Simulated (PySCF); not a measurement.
# Deuteron quadrupole couplings in Mo(C5H4Me)2H2

Species: Mo(C5H4Me)2H2, C₁₂H₁₆Mo (singlet state).
Geometry (PBE0-D3(BJ)/def2-SVP, Å), atoms numbered from 1 in this order:
```xyz
29
C12H16Mo angstrom
Mo    -0.2945   -0.3488   -0.0302
C      0.4875   -0.0546    2.1518
C      1.8166    0.4494    2.6083
C     -0.6804    0.7318    1.9251
C     -1.7596   -0.1638    1.6271
C     -1.2579   -1.5049    1.6517
C      0.1272   -1.4192    1.9741
H      2.6288   -0.2042    2.2629
H      1.8490    0.4832    3.7100
H      2.0093    1.4623    2.2299
H     -0.7398    1.8142    2.0207
H     -2.7938    0.1269    1.4548
H     -1.8271   -2.4215    1.5156
H      0.8067   -2.2623    2.0804
C      0.2410    0.5502   -2.1222
C      1.5114    1.1978   -2.5649
C     -0.1032   -0.8197   -2.2854
C     -1.4447   -1.0269   -1.8490
C     -1.9330    0.2442   -1.4042
C     -0.8890    1.2142   -1.5614
H      1.7481    2.0717   -1.9434
H      1.4176    1.5351   -3.6105
H      2.3556    0.4977   -2.5064
H      0.5571   -1.5838   -2.6903
H     -2.0019   -1.9584   -1.9135
H     -2.9407    0.4491   -1.0485
H     -0.9550    2.2811   -1.3584
H      1.2485    0.2967   -0.0290
H      0.6968   -1.6796   -0.2648
```

Level: PBE0/pcSseg-1 (def2-TZVP on Mo) (PySCF, non-relativistic but for the core potentials past Kr); Q(2H) = 0.00286 b; rigid geometry, the same for H and D, with no vibrational averaging.

Task: Rank these positions by the coupling χzz of a deuteron there, largest first.
A. H10 (hydrogen on carbon)
B. H28 (hydrogen on molybdenum)
C. H25 (hydrogen on carbon)

Result: C (215 kHz), A (198 kHz), B (85 kHz).

Task: Tabulate Vzz, the asymmetry η and χzz = 234.96 MHz × Q × Vzz for every hydrogen position.

Result: 
```
atom  bonded to  bond length (Å)  Vzz (au)     η  χzz (kHz)
  H8         C3            1.098    0.2940  0.03        198
  H9         C3            1.103    0.2886  0.02        194
 H10         C3            1.098    0.2945  0.03        198
 H11         C4            1.088    0.3181  0.08        214
 H12         C5            1.088    0.3181  0.06        214
 H13         C6            1.087    0.3194  0.08        215
 H14         C7            1.088    0.3147  0.06        211
 H21        C16            1.098    0.2946  0.03        198
 H22        C16            1.103    0.2887  0.02        194
 H23        C16            1.098    0.2941  0.03        198
 H24        C17            1.088    0.3146  0.06        211
 H25        C18            1.087    0.3195  0.08        215
 H26        C19            1.088    0.3181  0.06        214
 H27        C20            1.088    0.3183  0.08        214
 H28        Mo1            1.673    0.1265  0.30         85
 H29        Mo1            1.676    0.1251  0.27         84
```

Task: Average by the element that carries the hydrogen.

Result: on C: 206 kHz over 14 positions, mean bond length 1.093 Å; on Mo: 85 kHz over 2 positions, mean bond length 1.674 Å.

Task: A static deuteron (I = 1) shows a doublet split by (3/2)χ, (3/4)χ(1 + η) and (3/4)χ(1 − η) with the field along z, y and x of the gradient. What are these for H11?

Result: With |χ| = 213.8 kHz and η = 0.085: 321, 174 and 147 kHz, to first order and without motion.

Isolated species at its PBE0-D3(BJ)/def2-SVP geometry, gas phase. Atoms past krypton carry effective core potentials; spin–orbit coupling is left out. With a basis this small, the couplings can be 20 % off.

The run behind these numbers computed NMR shieldings as well. On 2 threads of an AMD EPYC 9R45, on a shared host, this took 65 s wall, 2.6 min CPU (with the writing of density and orbital grids) and 2.7 GiB of memory at its peak.
